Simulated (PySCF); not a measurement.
Two species compared at the same levels of theory.

First species: C₂H₅NSSi.
SMILES: `C1=N[SiH2]SC1`

Second species: CH11O2PSi3.
SMILES: `C[Si@@H](P)[Si@@H](O)O[SiH3]`

Levels: CAM-B3LYP/def2-SVPD for dipole moment, HOMO energy, LUMO energy, HOMO–LUMO gap, static isotropic polarisability and electronic spatial extent ⟨r²⟩ about the centre of nuclear charge; TDDFT CAM-B3LYP/def2-SVPD for lowest singlet excitation; TDA CAM-B3LYP/def2-SVPD for lowest triplet excitation (Tamm–Dancoff); GFN2-xTB for rotational constant A and rotational constant C. Geometries: GFN2-xTB. Each species is one conformer at its optimised geometry, gas phase, non-relativistic unless stated; the electronic structure was computed with PySCF and density fitting.

The conformers computed, where there is a choice (atom-mapped SMILES and torsion angles):
- `[CH3:1][Si@@H:2]([PH2:3])[Si@@H:4]([OH:5])[O:6][SiH3:7]`: C1–Si2–Si4–O5 -2°, Si2–Si4–O6–Si7 29°, H–P3–Si2–C1 76°, H–P3–Si2–C1 169°, H–O5–Si4–Si2 163°

```
                                                         property    column X   column Y
                                                    dipole moment      1.76 D     1.31 D
                                                      HOMO energy    -8.27 eV   -8.23 eV
                                                      LUMO energy     0.48 eV    0.35 eV
                                                    HOMO–LUMO gap     8.75 eV    8.58 eV
                                        lowest singlet excitation     5.93 eV    4.64 eV
                         lowest triplet excitation (Tamm–Dancoff)     5.22 eV    4.05 eV
                                  static isotropic polarisability    125.1 au    71.6 au
electronic spatial extent ⟨r²⟩ about the centre of nuclear charge  2242 bohr²  572 bohr²
                                            rotational constant A   1.657 GHz  4.469 GHz
                                            rotational constant C   0.531 GHz  2.208 GHz
```

Question: Which column belongs to which species?

Answer: Column X is the second species and column Y the first. The first has 10 atoms and 54 electrons, the second 18 and 90.

Question: How does each property change from the first species to the second?

Answer: dipole moment +0.45 D; HOMO energy -0.04 eV; LUMO energy +0.13 eV; HOMO–LUMO gap +0.17 eV; lowest singlet excitation +1.29 eV; lowest triplet excitation (Tamm–Dancoff) +1.17 eV; static isotropic polarisability +53.5 au; electronic spatial extent ⟨r²⟩ about the centre of nuclear charge +1670 bohr²; rotational constant A -2.812 GHz; rotational constant C -1.677 GHz.

On the first: The 8 singlets span 4.64 to 7.16 eV, and their oscillator strengths add up to 0.08. The principal polarisabilities are 56.8, 72.8 and 85.1 au; their mean is the isotropic value.

On the second: The polarisability is 18.54 Å³ as a volume (1 au = 0.148185 Å³), or 1.39 au for each of the 90 electrons. No computed singlet falls in the visible range (750 to 380 nm, 1.65 to 3.26 eV); S1 lies 2.67 eV above its blue end. GFN2-xTB frequencies show an imaginary mode (29i cm⁻¹), so this geometry is no minimum at that level.

Time and hardware: of two timed runs behind this (TDDFT CAM-B3LYP/def2-SVPD; inputs of 10 to 18 atoms), the shorter took 52 s of wall time and the longer 1.8 min, on one thread of Intel Xeon at 2.5 GHz or Intel Xeon at 2.7 GHz. The hosts were shared, so the times are rough.
